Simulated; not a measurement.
A set of 12 reactions (isomerisation), with CCSD(T)/CBS values in kJ/mol:

```csv
reaction,ΔE
`N=C([SiH3])[SiH3]` → `[SiH3]C1N[SiH2]1`,-11.5
`OC1=NCC1` → `CC1=C(O)N1`,224.6
`CC1(O)C=N1` → `NC1=COC1`,20.1
`C[SiH2][SbH][SH]` → `[SiH3][CH](S)[SbH2]`,157.6
`O=CCC=O` → `O=C1CCO1`,-36.0
`CC=C=O` → `CC1=CO1`,276.8
`ClC1C[SiH2]1` → `CC[Si]Cl`,-150.2
`C/N=C/Cl` → `C=C(N)Cl`,-17.3
`[CH3][SnH2][Cl]` → `Cl[CH2][SnH3]`,180.6
`C=CB1C[SiH2]1` → `B[SiH]1CC1=C`,72.9
`O[SiH]1C[Se]C1` → `O=CC([SiH3])[SeH]`,214.8
`C[SiH2]C[SiH2]Cl` → `[SiH3]CC([SiH3])Cl`,229.0
```

Gas-phase electronic energies from the program, PBE0-D4/def2-TZVP geometries. CCSD(T)/CBS adds triple-zeta CCSD(T) − MP2 to the extrapolated MP2 energy (def2 sets, frozen cores). Functionals use def2-TZVPP. B3LYP here is the variant with VWN-RPA as its local correlation; programs differ in this. Elements past krypton have def2 core potentials. For Sb, Se, Sn outer-core shells are correlated without core-valence functions, which leaves a few kJ/mol of doubt a bond. Scalar relativity is left out up to krypton. Each species was taken in one conformer, which may not be the lowest. Close contacts that the SMILES don't draw, and that count in the energies: Se···Si 2.66 Å in `O[SiH]1C[Se]C1`.

Q: Give the mean, mean absolute and largest difference (level minus CCSD(T)/CBS, kJ/mol) for: PBE-D4, B3LYP-D4, ωB97M-V, B2PLYP, PBE, r2SCAN, MP2/def2-TZVPP, SCS-MP2/def2-TZVPP, CCSD/def2-TZVPP, CCSD(T)/def2-TZVPP, HF/def2-QZVPP, MP2/def2-QZVPP, SCS-MP2/def2-QZVPP, MP2/CBS(def2). (Best estimate.)

A: the program gave:
| level | mean | mean absolute | largest |
| --- | --- | --- | --- |
| PBE-D4 | -6.3 | 9.6 | -21.5 |
| B3LYP-D4 | -2.1 | 8.0 | -22.9 |
| ωB97M-V | -0.8 | 3.8 | 9.4 |
| B2PLYP | 0.3 | 4.5 | -12.6 |
| PBE | -5.4 | 9.6 | -21.1 |
| r2SCAN | -1.1 | 6.4 | 14.2 |
| MP2/def2-TZVPP | 2.5 | 6.8 | 25.9 |
| SCS-MP2/def2-TZVPP | 2.5 | 6.2 | 25.5 |
| CCSD/def2-TZVPP | 1.3 | 5.1 | 15.6 |
| CCSD(T)/def2-TZVPP | -0.6 | 4.1 | -8.4 |
| HF/def2-QZVPP | 8.9 | 15.2 | 35.0 |
| MP2/def2-QZVPP | 2.9 | 7.4 | 23.9 |
| SCS-MP2/def2-QZVPP | 3.1 | 4.4 | 23.7 |
| MP2/CBS(def2) | 3.1 | 8.2 | 22.9 |

The largest T1 diagnostic in the set is 0.029, for `CC1=CO1` (customary mark 0.02).

CCSD(T)/CBS is a level of theory with its own doubt, and the functionals carry their triple-zeta basis error, so these figures describe this set and don't rank the functionals.

Wall-clock times of runs on species here (8 to 14 atoms): PBE-D4/def2-TZVPP single point (24 runs), 1.2 to 4.2 s each on 2 to 4 threads, plus one NVIDIA H100 GPU for 2 of the runs; B97M-V/def2-TZVPP single point (18 runs), 3.3 to 16 s each on 2 to 4 threads; MP2/def2-QZVPP single point (24 runs), 4 to 42 s each on 2 to 4 threads, plus one NVIDIA H100 GPU for 2 of the runs; PBE0-D4/def2-TZVP vibrational analysis (18 runs), 58 s to 5.7 min each on 2 to 4 threads. They ran on various AMD EPYC, Arm Neoverse and Intel Xeon processors (where recorded). Some hosts and some GPUs were shared with other jobs. The program was a development build.
